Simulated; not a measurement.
Input (PBE/def2-TZVPD):

Input:
```yaml
crystal:
  periodic: [false, false, false]
  atoms:
    - {symbol: Os, position_ang: [-0.00000000, -0.00000000, 0.00000000]}
    - {symbol: O, position_ang: [1.69517397, -0.04378527, 0.00452600]}
    - {symbol: O, position_ang: [-0.80961245, 1.48979000, -0.02461470]}
    - {symbol: O, position_ang: [-0.88556152, -1.44600473, 0.02008869]}
basis:
  gaussian:
    orbitals: def2-TZVPD
hamiltonian:
  xc: {name: PBE}
magnetization: {spin_polarized: true, initial_magnetization: 2}
```

Output:

```
Functional definition: PBE
integrals: 0.07 GiB planned
925 factors; their error is unknown
mean field: 0.69 GiB planned
mean field evaluation 1: about -8580.8053 eV, gradient 8.9e1 eV
mean field evaluation 2: about -8337.2171 eV, gradient 2.5e2 eV
mean field evaluation 4: about -8560.4557 eV, gradient 1.1e2 eV
mean field evaluation 8: about -8605.3228 eV, gradient 1.9e1 eV
mean field evaluation 16: about -8606.6790 eV, gradient 6.6e-2 eV
mean field evaluation 32: about -8606.6790 eV, gradient 2.9e-6 eV
mean field evaluation 64: about -8606.6693 eV, gradient 3.0e-4 eV
mean field evaluation 96: about -8606.6704 eV, gradient 3.8e-1 eV
mean field evaluation 128: about -8606.6803 eV, gradient 3.7e-2 eV
mean field evaluation 160: about -8606.6693 eV, gradient 2.2e-3 eV
mean field -8606.67900726 eV, -316.2896197003 hartree, gradient 2.9e-6 eV, S^2 2.016740; 12 other end points of the search recorded, 0 dependent functions left out
reference -8606.67906720 eV, -316.2896219032 hartree; 21, 19 occupied and 142, 144 virtual orbitals, 925 factors
Total energy: -8606.67906720 eV, -316.2896219032 hartree
```

This state (charge 0, triplet) is run at the relaxed geometry of the species with charge 0 and multiplicity 1, and is a spin state other than that species' own.
